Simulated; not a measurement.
Reactions of C$_{2}$H$_{9}$AlOSi (`[CH3][AlH][O]C[SiH3]`).

Computed with an electronic-structure code on PBE0-D4/def2-TZVP structures; ΔE is electronic, products minus reactants. CCSD(T)/CBS is the MP2 limit (def2-TZVPP, def2-QZVPP) plus CCSD(T) − MP2 in def2-TZVPP, frozen cores. This one scheme is used for every species. For Ge outer-core shells are correlated without core-valence functions, which leaves a few kJ/mol of doubt a bond. Scalar relativity is left out up to krypton. Each species was taken in one conformer, which may not be the lowest.

Question: Order these by ΔE at CCSD(T)/CBS, lowest first. (Best estimate.)
A. `[CH3][AlH][O]C[SiH3]` + `C#CO` → `C#COC[SiH3]` + `[CH3][AlH][OH]`
B. `[CH3][AlH][O]C[SiH3]` + `FCS` → `FCSC[SiH3]` + `[CH3][AlH][OH]`
C. `[CH3][AlH][O]C[SiH3]` + `[OH][Ge]([OH])([SiH3])[Cl]` → `C[O][Ge]([OH])([SiH3])[Cl]` + `[AlH2][O]C[SiH3]`

Answer: B (-71.9 kJ/mol), A (-16.0 kJ/mol), C (+103.0 kJ/mol).

Largest T1 diagnostic: 0.013, for `[AlH2][O]C[SiH3]`.

Wall times of runs on species here: CCSD(T)/def2-TZVPP single point (9 runs), 2.7 s to 17 min each. They ran on 2 to 4 threads of various AMD EPYC and Arm Neoverse processors (where recorded), plus one NVIDIA H100 GPU for one of the runs. Some shared hosts and GPUs; development build.
